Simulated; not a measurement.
Species: Se19+. Configuration: [Ne] 3s2 3p3.

Method: Dirac Kohn-Sham, PBE, spin-unpolarised, spherical densities, finite nucleus; open shells fill j = l - 1/2 first; Fermi nuclear charge, rms radius 4.14 fm; computed with a radial shooting solver on a logarithmic mesh with Libxc functionals.

Energy parts (Ry):
total: -4448.21390
kinetic: 4567.42572
electron-nucleus: -9830.24423
Hartree: 942.29336
exchange-correlation: -127.68875

Orbitals (lengths in bohr, moments of r in powers of bohr; r(max) is where P^2 peaks):
\begin{tabular}{lrrr}
orbital & occ. & eigenvalue (Ry) & r(max) \\ \hline
1s1/2 & 2 & -975.1074 & 0.02880 \\
2s1/2 & 2 & -173.0475 & 0.1639 \\
2p1/2 & 2 & -161.3088 & 0.1290 \\
2p3/2 & 4 & -158.1835 & 0.1321 \\
3s1/2 & 2 & -60.89132 & 0.4613 \\
3p1/2 & 2 & -56.92896 & 0.4442 \\
3p3/2 & 1 & -56.25959 & 0.4501 \\
3d3/2 & 0 & -50.25490 & 0.3686 \\
3d5/2 & 0 & -50.11776 & 0.3701 \\
4s1/2 & 0 & -30.36287 & 0.9555 \\
4p1/2 & 0 & -28.77990 & 0.9587 \\
4p3/2 & 0 & -28.54192 & 0.9675 \\
4f5/2 & 0 & -24.56387 & 0.7551 \\
4f7/2 & 0 & -24.54845 & 0.7559 \\
\end{tabular}

The highest occupied level is 3p3/2 at -765.45 eV. The electron density at the nucleus is 4.002e+04 e/bohr^3.

Run time: the run behind this took 0.1 s on one thread of Arm Neoverse N1. The host was shared with other jobs, which can slow a run.
